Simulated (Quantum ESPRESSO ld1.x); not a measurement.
Results of a calculation; reference values are marked as such.
Task: Excited configurations of Ra84+: one electron is placed in a higher orbital outside [He] 2s1. The ground configuration is [He] 2s2. Code: ld1.x of Quantum ESPRESSO 7.5. Model: scalar-relativistic Kohn-Sham, LDA (Slater exchange, Perdew-Wang correlation), spin-polarised, spherical densities, point nucleus; open shells are filled with parallel spins first (spin-orbit coupling, left out, can overturn this in heavy ions). Excitation = E - E(ground); binding = E(ion) - E, where the ion is the core of charge +85; n* = 85/sqrt(2 binding) in atomic units. These energies are relativistic, and a one-electron ion of charge +85 with no core already has n* below n in this formula (scalar-relativistic equation, point nucleus: 3p 2.919, 4s 3.822, 4p 3.907, 5f 4.974, 6p 5.894, 7p 6.891). The quantum defect is therefore taken as that value minus n*, so that it holds no relativistic shift of the bare ion.

| outer orbital | excitation (eV) | binding (eV) | n* | quantum defect | eigenvalue (eV) | <r> (bohr) |
|---|---|---|---|---|---|---|
| 4s | 22301 | 6835.3 | 3.792 | 0.030 | -6800.4 | 0.2533 |
| 4p | 22647 | 6488.8 | 3.892 | 0.015 | -6453.9 | 0.2551 |
| 5f | 25159 | 3977.3 | 4.971 | 0.002 | -3953.5 | 0.3649 |
| 6p | 26291 | 2845.0 | 5.878 | 0.016 | -2830.9 | 0.5975 |
| 7p | 27056 | 2080.5 | 6.874 | 0.017 | -2070.4 | 0.8217 |

Estimate the row for 3p.

Result: excitation (eV) 17493.8; binding (eV) 11642.2; n* 2.906; quantum defect 0.014; eigenvalue (eV) -11573.3; <r> (bohr) 0.1368. The Delta-SCF ionisation energy is 29136 eV (NIST Atomic Spectra Database: 29050 eV, theoretical). Self-interaction in the functional shifts the binding energies and quantum defects, so they are the method's values and not measured ones. Nuclear size, the Breit interaction and QED, all absent here, shift the 1s and 2s values of heavy ions.

Time and hardware: 8 timed runs behind this needed 0.58 to 0.76 s of wall time each (median 0.61 s), on one thread (processor not recorded).
